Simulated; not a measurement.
Correlation energies from several functionals, in hartree. Species: Cs4+ [Kr] 4d10 5s2 5p3; Am [Rn] 5f7 7s2; Cr+ [Ar] 3d5; Pb3+ [Xe] 4f14 5d10 6s1. Calculated with a radial shooting solver on a logarithmic mesh with Libxc functionals: non-relativistic Kohn-Sham, exchange-only LDA, spin-polarised, spherical densities, point nucleus. Every spin shell is full or empty, so the densities are truly spherical. Functionals are evaluated on that one density, not self-consistently.

functional     Cs4+       Am       Cr+     Pb3+
PW92        -5.0559  -10.013   -1.9177  -8.4069
VWN5        -5.0783  -10.053   -1.9274  -8.4413
Wigner      -2.6845  -5.0412   -1.1088  -4.2853
Chachiyo    -4.9913  -9.9019   -1.8809  -8.3173
PBE         -2.8067  -5.9678  -0.97398  -4.9467
PBEsol      -3.1765  -6.6621   -1.1234  -5.5318
LYP         -2.6440  -5.1559   -1.0052  -4.3565
P86         -3.1868  -6.6984   -1.1022  -5.5507
PW91        -3.0403  -6.3918   -1.0634  -5.3086
OP (B88)    -2.5660  -5.0620  -0.96688  -4.2816
TPSS        -2.8070  -5.9657  -0.97611  -4.9430
revTPSS     -2.8374  -6.0141  -0.99403  -4.9811
SCAN        -2.8064  -6.0401  -0.97808  -4.9670
B95         -3.4694  -7.4526   -1.1473  -6.1586
Tao-Mo      -2.7158  -5.8514  -0.91619  -4.8387

Run times: 4 timed runs behind this took 0.23 to 0.53 s of wall time each, on one thread (processor not recorded).
